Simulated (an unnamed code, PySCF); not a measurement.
Gas-phase reaction R1 → P1, each structure at its B3LYP-D3(BJ)/def2-TZVP stationary point, reached from a drawn start; harmonic modes at that level show minima.
R1, H8O2SiSn (SMILES O.[SiH3][O][SnH3]) (charge 0, multiplicity 1):
```xyz
12

Si    -1.89279     0.67626     0.07927
O     -0.40218     0.01075    -0.04724
Sn     1.41130     0.58375     0.58820
H     -1.94459     2.01726    -0.55751
H     -2.85997    -0.21840    -0.59847
H     -2.29372     0.83282     1.50122
H      1.99279    -0.69121     1.55198
H      2.32047     0.95174    -0.79786
H      1.06726     1.97892     1.52734
O      1.16644    -1.89008    -1.27403
H      0.31524    -1.47188    -1.06218
H      1.11984    -2.77983    -0.91061
```
P1, H8O2SiSn (SMILES O[SiH3].[OH][SnH3]) (charge 0, multiplicity 1):
```
atom    x (Å)    y (Å)    z (Å)
----  -------  -------  -------
O      0.0910  -1.5535   0.6554
Sn    -1.8631  -1.1385   0.4401
H      0.3045  -2.4914   0.6411
H     -1.9351   0.5056   0.8557
H     -2.6798  -2.1622   1.5417
H     -2.2862  -1.4789  -1.1775
Si     1.5160   1.7568  -0.4812
O      0.9329   0.3425  -1.0766
H      1.5182   2.7250  -1.5994
H      2.8971   1.6206   0.0489
H      0.6650   2.2893   0.6160
H      0.8394  -0.4154  -0.4642
```

P less R. No zero-point or thermal terms; no spin–orbit coupling. One arrangement of each flexible species, with no search for the lowest. No counterpoise correction.

Correlated levels freeze the cores. In cc and def2 sets filled d and f shells under p-block atoms count as core.

The values were computed with the unnamed code (Gaussian basis) for Hartree–Fock, density functionals and correlated methods; PySCF for the D3/D4 terms. Each number belongs to the level named beside it. Elements past Kr take the def2 small-core potentials, without spin–orbit coupling.

Total energies in hartree:

```
structure  PBE/def2-TZVPPD  B3LYP-D3(BJ)/def2-TZVPPD  CCSD(T)/def2-TZVPPD
---------  ---------------  ------------------------  -------------------
R1             -658.832951               -659.289462          -657.618135
P1             -658.830586               -659.285319          -657.612162
```

**Question.** Work out the reaction energy at each level in meV (1 hartree = 27211.38625 meV), and say how far PBE/def2-TZVPPD lies from CCSD(T)/def2-TZVPPD.

**Answer.** 
- PBE/def2-TZVPPD: (-658.830586) − (-658.832951) = 0.002365 hartree = 64.4 meV
- B3LYP-D3(BJ)/def2-TZVPPD: (-659.285319) − (-659.289462) = 0.004143 hartree = 112.7 meV
- CCSD(T)/def2-TZVPPD: (-657.612162) − (-657.618135) = 0.005973 hartree = 162.5 meV
PBE/def2-TZVPPD less CCSD(T)/def2-TZVPPD: -98.1 meV. CCSD(T)/def2-TZVPPD is the level counted from, the highest shown, and no exact or measured value.

The unnamed code is a first-principles code.
